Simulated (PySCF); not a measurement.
Spectra and structures to be paired. Theory: TDDFT PBE0/def2-SVPD, vertical, gas phase, core orbitals frozen in the response, def2 core potentials past Kr in PySCF. Geometries: PBE0-D3(BJ)/def2-SVP; one conformer of each isolated species. Triplets are in the Tamm–Dancoff approximation. Atoms past krypton carry core potentials; spin–orbit coupling is left out.

A. `[Br][Hf+]1234([Br])([Br])<-[cH]5[cH]->1[cH]->2[cH-]->3[cH]->45`
B. `[S]([Sb]([S]C)[S]C)C`
C. `N#Cc1ccnn1C1CC1`
D. `[CH3][In]([CH3])[I]`
E. `C[Si](C)(C#N)C#N`

Lowest singlet levels (six at most, fewer where fewer were computed) with oscillator strengths:

1. 3.92 eV (f 0.010); 4.19 eV (f 0.011); 4.28 eV (f 0.008); 4.35 eV (f 0.000); 4.55 eV (f 0.002); 4.58 eV (f 0.013); T1 3.42 eV
2. 5.41 eV (f 0.173); 5.89 eV (f 0.221); 6.11 eV (f 0.003); 6.22 eV (f 0.001); 6.59 eV (f 0.000); 6.99 eV (f 0.003); T1 4.00 eV
3. 4.46 eV (f 0.000); 4.55 eV (f 0.010); 4.61 eV (f 0.015); 4.63 eV (f 0.015); 4.93 eV (f 0.002); 4.95 eV (f 0.002); T1 4.20 eV
4. 4.33 eV (f 0.000); 4.88 eV (f 0.029); 4.97 eV (f 0.063); 5.16 eV (f 0.023); 5.22 eV (f 0.008); 5.38 eV (f 0.000); T1 4.23 eV
5. 6.80 eV (f 0.007); 6.95 eV (f 0.000); 7.20 eV (f 0.014); 7.22 eV (f 0.005); 7.24 eV (f 0.000); 7.35 eV (f 0.013); T1 5.65 eV

Question: Match each spectrum to its molecule.

Answer: 1 = B, 2 = C, 3 = A, 4 = D, 5 = E.
- A: S1 at 4.46 eV, HOMO→LUMO/LUMO+1 (≥59%), HOMO-1→LUMO/LUMO+1 (≥33%); for S1 the Löwdin share of hafnium is at most 12% in HOMO and 53% in LUMO (ligand-to-metal charge transfer by this measure); HOMO -7.83 and LUMO -2.06 eV.
- B: S1 at 3.92 eV, HOMO→LUMO (92%); Löwdin shares by element: HOMO sulfur 69%, antimony 15% (atoms not listed hold the other 16%); LUMO antimony 46%, sulfur 43%; HOMO -6.60 and LUMO -1.51 eV.
- C: S1 at 5.41 eV, HOMO→LUMO (94%); Löwdin shares by element: HOMO carbon 43% or more, nitrogen 22% or more (atoms not listed hold the other 35%); LUMO nitrogen 33% or more, carbon 30% or more (atoms not listed hold the other 37%); HOMO -7.54 and LUMO -1.30 eV.
- D: S1 at 4.33 eV, HOMO→LUMO (99%); Löwdin shares by element: HOMO iodine 82%, carbon 9%, indium 7%; LUMO indium 59%, carbon 18%, iodine 16%; HOMO -6.95 and LUMO -1.41 eV.
- E: S1 at 6.80 eV, HOMO→LUMO (75%); Löwdin shares by element: HOMO carbon 31% or more, nitrogen 27% (atoms not listed hold the other 42%); LUMO nitrogen 36%, silicon 19%, carbon 18% or more (atoms not listed hold the other 28%); HOMO -9.72 and LUMO -1.24 eV.
A and D have S1 within 0.14 eV of each other; their strongest listed levels stand at 4.63 eV (f 0.015) and 4.97 eV (f 0.063).

A slash joins orbitals within 0.01 eV of each other, whose weights are summed (≥ marks a lower bound).

Cost: 5 timed runs behind this (TDDFT PBE0/def2-SVPD; inputs of 10 to 17 atoms) needed 63 s to 11 min of wall time each (median 4.7 min), on one thread of various Arm Neoverse and Intel Xeon processors (where recorded). Some hosts were shared with other jobs, which can slow a run.
